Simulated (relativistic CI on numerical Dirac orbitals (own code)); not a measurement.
# Energy levels of Fm48+

Calculated at this level of theory: Dirac-Coulomb-Breit CI, KLI orbitals optimised for each configuration, model QED, unscaled Slater integrals (own radial code, finite nucleus).

Configuration list (outside the closed core [Ar] 3d10): 4s²4p⁶4d¹⁰4f⁶, 4s²4p⁶4d⁹4f⁷, 4s²4p⁶4d¹⁰4f⁵5s, 4s²4p⁵4d¹⁰4f⁷, 4s²4p⁶4d¹⁰4f⁵5p, 4s²4p⁶4d¹⁰4f⁴5s², 4s4p⁶4d¹⁰4f⁷, 4p⁶4d¹⁰4f⁸, 4s²4p⁶4d¹⁰4f⁵6s, 4s²4p⁵4d¹⁰4f⁵5s², 4s²4p⁶4d¹⁰4f⁵7s. Levels of other configurations are missing.

The lowest level is 4s²4p⁶4d¹⁰4f⁶ ³P0, with 43 % of that term; Hund's rules for 4s²4p⁶4d¹⁰4f⁶ give ⁷F with J = 0, of which the calculation keeps J, while another term leads.

```csv
No.,Configuration,Term,J,E (cm⁻¹),%,Landé g,Lifetime (s)
1,4s²4p⁶4d¹⁰4f⁶,³P,0,0,43,,
2,4s²4p⁶4d¹⁰4f⁶,⁵D,1,140351,54,1.493,9.32e-06
3,4s²4p⁶4d¹⁰4f⁶,⁷F,2,205029,28,1.270,1.05e-04
4,4s²4p⁶4d¹⁰4f⁶,³H,6,210746,21,1.046,
5,4s²4p⁶4d¹⁰4f⁶,⁷F,3,232917,19,1.174,1.48e-03
6,4s²4p⁶4d¹⁰4f⁶,⁵G,4,252373,16,1.141,5.05e-03
7,4s²4p⁶4d¹⁰4f⁶,⁵G,5,256827,16,1.115,9.93e-04
8,4s²4p⁶4d¹⁰4f⁶,⁷F,0,306579,57,,3.27e-06
9,4s²4p⁶4d¹⁰4f⁶,⁷F,2,323923,25,1.205,4.93e-06
10,4s²4p⁶4d¹⁰4f⁶,⁵G,6,343724,27,1.093,1.01e-05
11,4s²4p⁶4d¹⁰4f⁶,⁷F,3,350092,37,1.156,9.60e-06
12,4s²4p⁶4d¹⁰4f⁶,⁷F,1,365146,32,1.153,6.90e-06
13,4s²4p⁶4d¹⁰4f⁶,⁷F,4,369843,35,1.128,1.26e-05
14,4s²4p⁶4d¹⁰4f⁶,⁵L,7,371581,29,1.035,1.30e-05
15,4s²4p⁶4d¹⁰4f⁶,⁷F,5,376564,28,1.103,1.26e-05
16,4s²4p⁶4d¹⁰4f⁶,³M,10,391004,33,1.038,
17,4s²4p⁶4d¹⁰4f⁶,³H,5,392043,20,1.032,1.09e-05
18,4s²4p⁶4d¹⁰4f⁶,⁵D,2,394639,28,1.082,1.55e-05
19,4s²4p⁶4d¹⁰4f⁶,³K,8,399418,24,1.029,3.21e-03
20,4s²4p⁶4d¹⁰4f⁶,³F,3,407334,22,1.034,3.17e-05
21,4s²4p⁶4d¹⁰4f⁶,⁵H,4,409372,22,1.014,3.71e-05
22,4s²4p⁶4d¹⁰4f⁶,⁵G,2,414811,28,1.095,6.32e-06
23,4s²4p⁶4d¹⁰4f⁶,³M,9,419123,28,1.043,3.23e-03
24,4s²4p⁶4d¹⁰4f⁶,³H,6,420586,18,1.055,9.83e-05
25,4s²4p⁶4d¹⁰4f⁶,³G,4,425355,24,1.034,3.32e-05
26,4s²4p⁶4d¹⁰4f⁶,³H,5,431055,26,1.066,1.87e-05
27,4s²4p⁶4d¹⁰4f⁶,⁵G,3,431338,20,1.024,7.03e-06
28,4s²4p⁶4d¹⁰4f⁶,³I,6,435578,27,1.056,2.07e-05
29,4s²4p⁶4d¹⁰4f⁶,³K,7,440251,26,1.029,1.78e-04
30,4s²4p⁶4d¹⁰4f⁶,⁵I,6,443432,19,1.058,3.22e-05
31,4s²4p⁶4d¹⁰4f⁶,³L,8,443823,28,1.030,5.69e-04
32,4s²4p⁶4d¹⁰4f⁶,³H,4,454210,26,0.971,9.75e-06
33,4s²4p⁶4d¹⁰4f⁶,³I,7,469070,22,1.087,1.55e-04
34,4s²4p⁶4d¹⁰4f⁶,⁵D,0,470425,61,,1.44e-05
35,4s²4p⁶4d¹⁰4f⁶,³H,5,472285,25,1.016,3.52e-05
36,4s²4p⁶4d¹⁰4f⁶,⁵G,2,475620,31,0.908,3.90e-05
37,4s²4p⁶4d¹⁰4f⁶,³F,3,478418,20,1.089,2.99e-05
38,4s²4p⁶4d¹⁰4f⁶,³K,8,492359,37,1.104,1.39e-04
39,4s²4p⁶4d¹⁰4f⁶,³F,4,494546,30,1.176,1.79e-05
40,4s²4p⁶4d¹⁰4f⁶,³F,4,505317,33,1.146,1.39e-05
41,4s²4p⁶4d¹⁰4f⁶,³I,6,506458,21,1.076,6.57e-06
42,4s²4p⁶4d¹⁰4f⁶,³G,5,509029,29,1.139,2.79e-05
43,4s²4p⁶4d¹⁰4f⁶,³D,1,510116,29,0.976,3.02e-06
44,4s²4p⁶4d¹⁰4f⁶,³F,3,514373,25,1.138,3.56e-06
45,4s²4p⁶4d¹⁰4f⁶,¹I,6,523046,19,1.049,1.07e-05
```

Energies count from the lowest computed level; lifetimes are radiative, by E1, M1, E2, M2 decay to levels of this space only; some are left blank where a channel outside the calculation adds to the decay or the decay crosses a small, uncertain gap.

The mean weight of the leading LS term, summed over parents, in these 45 levels is 28 %, and that of the leading jj configuration (from the same eigenvectors) 85 %, so jj coupling describes them better and the LS labels are nominal.

At this charge energies of transitions that change n are usually good to better than 1 %, and those within a shell (Δn = 0) to a few per cent.

LS names give the leading component of a level, which can be under half, so a name can repeat, a term be missing and a line seem to break the LS rules.

The run behind this took 15 s of wall time on one thread (processor not recorded).
